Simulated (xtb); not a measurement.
xtb input (GFN1-xTB):

```bash
xtb mol.xyz --gfn 1 --opt tight --chrg 0 --uhf 1
```
mol.xyz:
```
2

K     -0.00000000    -0.00000000    -0.65261744
O      0.00000000     0.00000000     1.54996642
```

Output:

```
           -------------------------------------------------
          |                Calculation Setup                |
           -------------------------------------------------

           -------------------------------------------------
          |                 G F N 1 - x T B                 |
           -------------------------------------------------

        Reference                      10.1021/acs.jctc.7b00118
      * Hamiltonian:
        H0-scaling (s, p, d)           1.850000    2.250000    2.000000
        zeta-weighting                 0.000000
      * Dispersion:
        s8                             2.400000
        a1                             0.630000
        a2                             5.000000
        s9                             0.000000
      * Repulsion:
        kExp                           1.500000
        rExp                           1.000000
      * Coulomb:
        alpha                          2.000000
        third order                    atomic
        anisotropic                    false
      * Halogen bond correction:
        rad-scale                      1.300000
        damping                        0.440000

          ...................................................
          :                      SETUP                      :
          :.................................................:
          :  # basis functions                   8          :
          :  # atomic orbitals                   8          :
          :  # shells                            4          :
          :  # electrons                         7          :
          :  # halogen bonds                     0          :
          :  max. iterations                   250          :
          :  Hamiltonian                  GFN1-xTB          :
          :  restarted?                      false          :
          :  GBSA solvation                  false          :
          :  PC potential                    false          :
          :  electronic temp.          300.0000000     K    :
          :  accuracy                    1.0000000          :
          :  -> integral cutoff          0.2500000E+02      :
          :  -> integral neglect         0.1000000E-07      :
          :  -> SCF convergence          0.1000000E-05 Eh   :
          :  -> wf. convergence          0.2000000E-04 e    :
          :  Broyden damping             0.4000000          :
          :  net charge                          0          :
          :  unpaired electrons                  1          :
          ...................................................

 iter      E             dE          RMSdq      gap      omega  full diag
   1     -4.7421888 -0.474219E+01  0.744E+00    1.39       0.0  T
   2     -4.8718866 -0.129698E+00  0.336E+00    5.97       1.0  T
   3     -4.8768002 -0.491364E-02  0.209E+00    5.00       1.0  T
   4     -4.8758894  0.910887E-03  0.912E-01    3.79       1.0  T
   5     -4.8777849 -0.189553E-02  0.452E-02    4.46       1.6  T
   6     -4.8777857 -0.788451E-06  0.410E-02    4.46       1.7  T
   7     -4.8777889 -0.322044E-05  0.139E-03    4.43      50.9  T
[...]
         #    Occupation            Energy/Eh            Energy/eV
      -------------------------------------------------------------
         1        2.0000           -0.6228029             -16.9473
         2        1.9790           -0.3937864             -10.7155
         3        1.9790           -0.3937864             -10.7155
         4        1.0420           -0.3871648             -10.5353 (HOMO)
         5                         -0.2188943              -5.9564 (LUMO)
         6                         -0.1454328              -3.9574
         7                         -0.1454328              -3.9574
         8                         -0.0174039              -0.4736
      -------------------------------------------------------------
                  HL-Gap            0.1682705 Eh            4.5789 eV
             Fermi-level           -0.3465828 Eh           -9.4310 eV

 SCC (total)                   0 d,  0 h,  0 min,  0.000 sec
 SCC setup                      ...        0 min,  0.000 sec (  7.085%)
 Dispersion                     ...        0 min,  0.000 sec (  0.936%)
 classical contributions        ...        0 min,  0.000 sec (  0.465%)
 integral evaluation            ...        0 min,  0.000 sec ( 35.573%)
 iterations                     ...        0 min,  0.000 sec ( 14.689%)
 molecular gradient             ...        0 min,  0.000 sec ( 33.699%)
 printout                       ...        0 min,  0.000 sec (  6.369%)

         :::::::::::::::::::::::::::::::::::::::::::::::::::::
         ::                     SUMMARY                     ::
         :::::::::::::::::::::::::::::::::::::::::::::::::::::
         :: total energy              -4.876287083867 Eh    ::
         :: gradient norm              0.000096280747 Eh/a0 ::
         :: HOMO-LUMO gap              4.578874015953 eV    ::
         ::.................................................::
         :: SCC energy                -4.881422950254 Eh    ::
         :: -> electrostatic           0.087258982076 Eh    ::
         :: repulsion energy           0.005280816576 Eh    ::
         :: dispersion energy         -0.000144950188 Eh    ::
         :: halogen bond corr.         0.000000000000 Eh    ::
         :: add. restraining           0.000000000000 Eh    ::
         :: total charge               0.000000000000 e     ::
         :::::::::::::::::::::::::::::::::::::::::::::::::::::

           -------------------------------------------------
          |                Property Printout                |
           -------------------------------------------------

    * Orbital Energies and Occupations

         #    Occupation            Energy/Eh            Energy/eV
      -------------------------------------------------------------
         1        2.0000           -0.6228029             -16.9473
         2        1.9790           -0.3937864             -10.7155
         3        1.9790           -0.3937864             -10.7155
         4        1.0420           -0.3871648             -10.5353 (HOMO)
         5                         -0.2188943              -5.9564 (LUMO)
         6                         -0.1454328              -3.9574
         7                         -0.1454328              -3.9574
         8                         -0.0174039              -0.4736
      -------------------------------------------------------------
                  HL-Gap            0.1682705 Eh            4.5789 eV
             Fermi-level           -0.3465828 Eh           -9.4310 eV

  Mulliken/CM5 charges         n(s)   n(p)   n(d)
     1K     0.63199  0.98512   0.048  0.320  0.000
     2O    -0.63199 -0.98512   1.804  4.828  0.000

Wiberg/Mayer (AO) data.
largest (>0.10) Wiberg bond orders for each atom

 ---------------------------------------------------------------------------
     #   Z sym  total        # sym  WBO       # sym  WBO       # sym  WBO
 ---------------------------------------------------------------------------
     1  19 K    0.680 --     2 O    0.680
     2   8 O    0.680 --     1 K    0.680
 ---------------------------------------------------------------------------

Topologies differ in total number of bonds
Writing topology from bond orders to xtbtopo.mol

 dipole moment from electron density (au)
     X       Y       Z
   0.0000   0.0000  -3.3656  total (Debye):    8.554

           -------------------------------------------------
          |                Geometry Summary                 |
           -------------------------------------------------

      molecular mass/u    :       55.0977058
   center of mass at/Å    :        0.0000000       0.0000000       0.0081501
  moments of inertia/u·Å² :        0.0000000E+00   0.5014328E+02   0.5014328E+02
rotational constants/cm⁻¹ :             Infinity   0.3361893E+00   0.3361893E+00

 * 1 selected distances

     #   Z          #   Z                                           value/Å
     0   0          0   0                                         0.0000000 (max)

 * 0 distinct bonds (by element types)

   Z      Z             #   av. dist./Å        max./Å        min./Å

optimized geometry written to: xtbopt.xyz

           -------------------------------------------------
          | TOTAL ENERGY               -4.876287083867 Eh   |
          | GRADIENT NORM               0.000096280747 Eh/α |
          | HOMO-LUMO GAP               4.578874015953 eV   |
           -------------------------------------------------

------------------------------------------------------------------------
------------------------------------------------------------------------
 total:
 SCF:
 ANC optimizer:
Note: The following floating-point exceptions are signalling: IEEE_DIVIDE_BY_ZERO IEEE_DENORMAL
normal termination of xtb
```
